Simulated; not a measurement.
Input file:

```yaml
crystal:
  periodic: [false, false, false]
  atoms:
    - { symbol: Al, position_ang: [-0.7284, 0.4127, 0.2653] }
    - { symbol: C, position_ang: [1.3841, -0.1945, 0.9024] }
    - { symbol: C, position_ang: [-0.999, 0.1668, -1.6709] }
    - { symbol: Cl, position_ang: [-1.3994, 1.8267, 1.5374] }
    - { symbol: H, position_ang: [0.1528, -0.8301, 1.1201] }
    - { symbol: H, position_ang: [-0.6995, -1.3069, 1.2893] }
    - { symbol: H, position_ang: [1.7193, 0.7758, 0.4858] }
    - { symbol: H, position_ang: [1.7619, -0.1911, 1.9276] }
    - { symbol: H, position_ang: [1.9461, -0.9467, 0.3477] }
    - { symbol: H, position_ang: [-1.7694, 0.814, -2.1002] }
    - { symbol: H, position_ang: [-1.2898, -0.8673, -1.8699] }
    - { symbol: H, position_ang: [-0.0787, 0.3406, -2.2347] }
basis:
  gaussian: { orbitals: def2-SVP }
hamiltonian:
  xc: pbe
  dispersion: d4
relax:
  f_tol: 0.15
  max_steps: 25
  restrain:
    - { distance: [0, 5], at: 1.52, k: 30.0 }
    - { distance: [4, 1], at: 1.07, k: 30.0 }
    - { distance: [0, 1], at: 3.27, k: 30.0 }
    - { distance: [4, 5], at: 1.92, k: 30.0 }
```

Launched with:

```bash
$ dft run input.yaml --threads 2 --pin off --max-ram 3072MiB --backend cpu --events-out ev --progress --plain --runs-dir out
```

Hardware: 2 threads of Arm Neoverse V2 (shared host).

Q: Roughly how long does this run take, and how much memory?

A: 14 s, with a peak of 0.14 GiB, for 8 ionic steps.
